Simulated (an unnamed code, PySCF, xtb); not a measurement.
Energy difference 2 R1 → P1, each structure at its B3LYP-D3(BJ)/def2-SVP stationary point, reached from a drawn start (curvature not checked).
R1: AlCl3 (SMILES [Cl][Al]([Cl])[Cl]), charge 0, multiplicity 1.
P1, Al2Cl6 (SMILES [Cl][Al-]1([Cl])[Cl+][Al-]([Cl])([Cl])[Cl+]1) (charge 0, multiplicity 1):
```tsv
atom	x (Å)	y (Å)	z (Å)
Al	1.6106	-0.0016	0.0012
Al	-1.6106	0.0016	-0.0012
Cl	0.0016	1.6311	0.0037
Cl	-0.0016	-1.6311	-0.0035
Cl	2.6096	-0.0066	1.8352
Cl	2.6122	0.0014	-1.8314
Cl	-2.6124	-0.0014	1.8313
Cl	-2.6093	0.0066	-1.8354
```

P less R. No zero-point or thermal terms.

Cores are frozen in the correlated methods. CBS(a, b) extrapolates the correlation energy as X⁻³ and adds the Hartree–Fock energy of set b.

The values were computed with the unnamed code (Gaussian orbitals); PySCF for the D3/D4 terms; xtb for the GFN methods. No computed number here is a measurement.

The comparison value is -1.366 eV (MP2/CBS(cc-pV(T+d)Z, cc-pV(Q+d)Z) + ΔCCSD(T)/cc-pV(T+d)Z). It is a level with limits of its own, not the exact answer.

Q: Order these levels by how close they come to the comparison value for the reaction energy, closest first: PBE-D4/def2-TZVPP, PBE/def2-TZVPP, BLYP-D4/def2-TZVPP, HF/cc-pV(T+d)Z, GFN1-xTB. Give each level's value less the comparison value.

A: PBE-D4/def2-TZVPP (-0.024 eV), BLYP-D4/def2-TZVPP (0.116 eV), PBE/def2-TZVPP (0.184 eV), GFN1-xTB (-0.233 eV), HF/cc-pV(T+d)Z (0.507 eV)

The unnamed code is an electronic-structure program.
